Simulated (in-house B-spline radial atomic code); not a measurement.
**Binding energies in No⁷⁹⁺**

NIST's tabulated ground configuration is [Ar] 3d5; each binding energy is the energy of the ion with one electron taken from that subshell, relaxed, less that of the parent. Method: Dirac-Hartree-Fock, average of configuration, Fermi nucleus of rms radius 5.89892 fm. Calculated with a B-spline radial code for spherical atoms. Energies include first-order Breit, QED and recoil terms.

```tsv
subshell	X-ray name	binding energy (eV)	-ε (eV)	relaxation (eV)
2s	L1	35725.4	35900.3	16.0
2p1/2	L2	34804.3	34984.9	21.0
2p3/2	L3	28327.1	28423.5	14.8
3s	M1	13556.1	13597.6	2.3
3p1/2	M2	13166.1	13208.0	3.0
3p3/2	M3	11485.4	11507.5	2.0
3d	M4,5	10802.5	10816.7	2.7
```

Relaxation = -ε minus the binding energy without Breit, QED and recoil terms.

Emission lines follow as differences of binding energies, with λ = 12398.42 eV·Å / E:

```
 line       holes  energy (eV)  wavelength (Å)
L1-M3  2s → 3p3/2      24240.0         0.51149
L3-M1  2p3/2 → 3s      14771.0         0.83938
```

(1) What does it cost to remove both a 2s and a 3d electron?

(2) What does it cost to remove two 2p3/2 electrons?

Results:

(1) 46784 eV, which is 256.3 eV more than the two single binding energies together.

(2) 57121 eV, which is 466.3 eV more than the two single binding energies together.

Cost: 13 timed runs behind this needed 0.29 to 0.57 s of wall time each (median 0.32 s), on one thread (processor not recorded).
